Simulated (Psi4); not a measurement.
C$_{2}$H$_{3}$O (SMILES C[C-]=O), charge -1, singlet, geometry from GFN2-xTB (a gas-phase anion, which may not be bound at this level); MP2/6-31G in Psi4.

A correct input:

Here is a job for Psi4.
```
memory 2 GB

molecule {
-1 1
O 
C  1 1.265793
C  2 1.636631 1 110.983669
H  3 1.101287 2 114.890564 1 0.000000
H  3 1.096643 4 108.399908 2 -121.802222
H  3 1.096643 5 107.495972 4 116.978062
}

set basis 6-31g

energy('mp2')
print_variables()
```

It converges to -152.47689 Eh.

Edit:
```diff
-energy('mp2')
+Energy('mp2')
 print_variables()
```

Predict the outcome of the edited job.

The driver's name is misspelt. The program stops before any SCF cycle: `NameError: name 'Energy' is not defined`.

Edit:
```diff
 set basis 6-31g
+set maxiter 2
```

What does the program do after this edit?

maxiter is too small. The run doesn't converge: `Could not converge SCF iterations in 2 iterations.`.

Edit:
```diff
 molecule {
--1 1
+1 -1
 O
```

Predict the outcome of the edited job.

Charge and multiplicity are swapped. The program stops before any SCF cycle: `qcelemental.exceptions.MoleculeFormatError: Unprocessable Molecule remnants under [psi4, xyz, xyz+, psi4+]:`.

Edit:
```diff
 C  2 1.636631 1 110.983669
-H  3 1.101287 2 114.890564 1 0.000000
+H  3 114.890564 2 1.101287 1 0.000000
 H  3 1.096643 4 108.399908 2 -121.802222
```

What does the program do after this edit?

Distance and angle are swapped in row 4. The run doesn't converge: `Could not converge SCF iterations in 100 iterations.`.
